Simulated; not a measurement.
All-electron atom: W III in [Kr] 4d10 4f14 5s2 5p5 5d4 6s1 (not the ground configuration). All-electron calculation, scalar-relativistic Kohn-Sham, BLYP, spin-polarised, spherical densities, finite nucleus; open shells are filled with parallel spins first (spin-orbit coupling, left out, can overturn this in heavy ions); Fermi nuclear charge, rms radius 5.3658 fm. Program: a radial shooting solver on a logarithmic mesh with Libxc functionals.

Normalised radial functions P(r) = r R(r), r in bohr:

```
   r/bohr * 5s down, o 4f up, + 5d down (the largest magnitude, 1.28, reaches the edge; | marks zero, & curves that meet)
 0.001259                             & *
 0.001986                             & *
 0.003133                             &  *
 0.004983                             &   *
 0.007861                             &   *
   0.0124                             &  *
  0.01973                             &*
  0.03112                          *  o+
   0.0495                       *     o +
   0.0781                           * | o +
   0.1232                             |    +o*
    0.196                             |+   *         o
   0.3092                  *    +     |                        o
   0.4878                       +*    |                          o
   0.7759                             |     +            o *
    1.224                             |        o      +   *
    1.947                             | o   *        +
    3.072                             &      +
    4.846                             &+
    7.708                             &
```

5s down: eigenvalue -98.445 eV, 4 radial nodes at r = 0.0218, 0.0871, 0.226, 0.531 bohr, <r> = 1.06 bohr, 90 % of the charge inside 1.52 bohr. 4f up: eigenvalue -55.070 eV, 0 radial nodes, <r> = 0.608 bohr, 90 % of the charge inside 1.01 bohr. 5d down (empty): eigenvalue -20.877 eV, 2 radial nodes at r = 0.211, 0.630 bohr, <r> = 1.81 bohr, 90 % of the charge inside 2.80 bohr.

Timing: the run behind this took 0.25 s on one thread (processor not recorded).
